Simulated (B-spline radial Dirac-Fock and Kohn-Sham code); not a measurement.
## Binding energies of Cm⁵³⁺

System: the Cm⁵³⁺ ion, 1s2 2s2 2p6 3s2 3p6 3d10 4s2 4p6 4d7; nuclear rms radius 5.8153 fm (A = 247).

The computed values come from a radial atomic solver: relaxed Dirac-Fock hole states (ΔSCF) with Breit and QED corrections and a finite nucleus. No correlation. Energies are counted from the vacuum level. Subshells whose hole state is unreliable or did not converge are left out.

All terms are in eV, carry their sign (relaxation lowers the binding energy) and add up to the binding energy; ⟨r⟩ is the mean radius of the orbital in the initial state.

| subshell | −ε (Koopmans) | relaxation | Breit | self-energy | vacuum polarisation | binding energy | ⟨r⟩ (bohr) |
| --- | --- | --- | --- | --- | --- | --- | --- |
| K (1s) | 131951.7 | -73.95 | -559.55 | -406.85 | 108.32 | 131019.6 | 0.013 |
| L1 (2s) | 27471.2 | -31.37 | -72.58 | -68.59 | 17.73 | 27316.4 | 0.053 |
| L2 (2p1/2) | 26599.7 | -37.28 | -118.86 | -7.54 | 2.44 | 26438.5 | 0.043 |
| L3 (2p3/2) | 21853.6 | -30.63 | -62.09 | -6.41 | -0.50 | 21754.0 | 0.053 |
| M1 (3s) | 9092.0 | -9.04 | -15.82 | -16.48 | 4.27 | 9054.9 | 0.137 |
| M2 (3p1/2) | 8701.8 | -10.24 | -25.65 | -2.28 | 0.66 | ? | 0.128 |
| M3 (3p3/2) | 7560.0 | -8.12 | -12.99 | -1.82 | -0.16 | 7536.9 | 0.146 |
| M5 (3d5/2) | 6737.0 | -9.88 | -7.80 | 0.40 | -0.16 | 6719.5 | 0.131 |
| N1 (4s) | 4100.8 | -1.53 | -5.01 | -5.24 | 1.36 | 4090.3 | 0.279 |
| N2 (4p1/2) | 3918.7 | -1.70 | -7.91 | -0.71 | 0.22 | 3908.6 | 0.275 |
| N3 (4p3/2) | 3552.3 | -1.32 | -3.91 | -0.59 | -0.05 | 3546.4 | 0.302 |
| N4,5 (4d) | 3238.6 | -1.45 | -2.61 | 0.18 | -0.05 | 3234.7 | 0.298 |

**Question.** Which binding energy belongs in the row of M2 (3p1/2)?

**Answer.** 8664.2 eV, the sum of the terms in that row (to rounding).

For the deepest level, K (1s), the Breit terms make up -0.427 % of the binding energy, QED -0.228 % and orbital relaxation -0.056 %.

Going to the tabulated ground configuration of the next ion removes an electron from N4,5 (4d), computed at 3234.7 eV. NIST lists 3207 ± 5 eV as the ionisation energy of this species (theoretical), -27.69 eV from the computed value. Where a p, d or f shell is open in either ion the computed value averages over both j values and all terms, while the table refers to the lowest levels; that difference holds spin-orbit splitting (largest in heavy or highly charged ions), term energies where several electrons share open shells, and correlation, and it can reach 10 % or more.
